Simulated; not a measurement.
Reaction (ligand exchange at a W–C bond): `[CH3][W]([CH3])(=[S])=[S]` + NH₃ → `[CH3][W]([NH2])(=[S])=[S]` + CH₄

Calculated with an electronic-structure code (gas phase, PBE0-D4/def2-TZVP geometries, no zero-point term in ΔE). CCSD(T)/CBS adds triple-zeta CCSD(T) − MP2 to the extrapolated MP2 energy (def2 sets, frozen cores). This one scheme is used for every species. Functionals use def2-TZVPP. Elements past krypton have def2 core potentials. For W outer-core shells are correlated without core-valence functions, which leaves a few kJ/mol of doubt a bond. Each species was taken in one conformer, which may not be the lowest.

```csv
species,ωB97M-V energy (Eh)
`[CH3][W]([CH3])(=[S])=[S]`,-943.27167
NH₃,-56.55141
`[CH3][W]([NH2])(=[S])=[S]`,-959.37378
CH₄,-40.49280
```

(1) Work out ΔE.

Largest T1 diagnostic among the species: 0.023, so the coupled-cluster value is less sure than usual.

## Answers

(1) ΔE = (-959.37378) + (-40.49280) − (-943.27167) − (-56.55141) = -0.04350 Eh = -27.3 kcal/mol. CCSD(T)/CBS gives -27.0 kcal/mol.

At CCSD(T), def2-SVP lies −3.2 kcal/mol from the extrapolated value and def2-TZVPP −0.0 kcal/mol. Leaving LDA and LC-ωPBE aside and taking each functional with its dispersion term where it has one, the values, not all of them listed here, spread over 2.1 kcal/mol, from CAM-B3LYP-D4 to HSE06-D4.

Wall-clock times of runs on species here (4 to 11 atoms): PBE0-D4/def2-TZVPP single point (4 runs), 0.25 to 6.5 s each; CCSD(T)/def2-TZVPP single point (4 runs), 0.55 s to 9.4 min each. They ran on 2 to 4 threads of AMD EPYC 7R13 or Arm Neoverse V1 (where recorded). Some hosts were shared, and the program was a development build.
